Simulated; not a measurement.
Consider the isomerisation: `C/C=C(\F)[SiH3]` → `C=C(C)[SiH2]F`.

Program: an electronic-structure code. Geometries: PBE0-D4/def2-TZVP. ΔE: electronic, gas phase. CBS: MP2 limit from def2 TZ/QZ plus the TZ coupled-cluster correction, frozen cores. Functionals use def2-TZVPP. B3LYP here is the variant with VWN-RPA as its local correlation; programs differ in this. Each species was taken in one conformer, which may not be the lowest.

| level | ΔE (eV) | difference from CCSD(T)/CBS |
| --- | --- | --- |
| PBE-D4 | -1.91 | 0.28 |
| r2SCAN-D4 | -2.05 | 0.14 |
| PBE0-D4 | -2.01 | 0.18 |
| ωB97X-V | -2.04 | 0.15 |
| ωB97M-V | -2.08 | 0.11 |
| B2PLYP | -2.12 | 0.07 |
| B3LYP | -2.03 | 0.16 |
| HF/def2-TZVPP | -2.19 | 0.00 |
| MP2/def2-TZVPP | -2.26 | -0.07 |
| SCS-MP2/def2-TZVPP | -2.22 | -0.03 |
| CCSD(T)/def2-TZVPP | -2.14 | 0.05 |
| HF/def2-QZVPP | -2.21 | -0.02 |
| SCS-MP2/def2-QZVPP | -2.25 | -0.06 |
| HF/CBS(def2) | -2.22 | -0.03 |
| MP2/CBS(def2) | -2.31 | -0.12 |
| CCSD/CBS(def2) | -2.21 | -0.02 |
| CCSD(T)/CBS | -2.19 | 0 |

Largest T1 diagnostic among the species: 0.012.

From PBE to PBE0 (25 % exact exchange), in def2-TZVPP and without D4, ΔE moves by −0.10 eV.

CCSD(T)/CBS has its own doubt, a few kJ/mol and more with outer-core shells, so smaller differences from it don't rank the levels.

Wall times of runs on species here (12 atoms): PBE-D4/def2-TZVPP single point (2 runs), 2.1 to 2.6 s each; wB97X-V/def2-TZVPP single point (2 runs), 6.5 to 9.5 s each; PBE0-D4/def2-TZVP relaxation (2 runs), 22 to 23 s each; PBE0-D4/def2-TZVP vibrational analysis, 2.8 min. They ran on 4 threads of Arm Neoverse V1 or Arm Neoverse V2 (where recorded). Some hosts were shared with other jobs. The program was a development build.
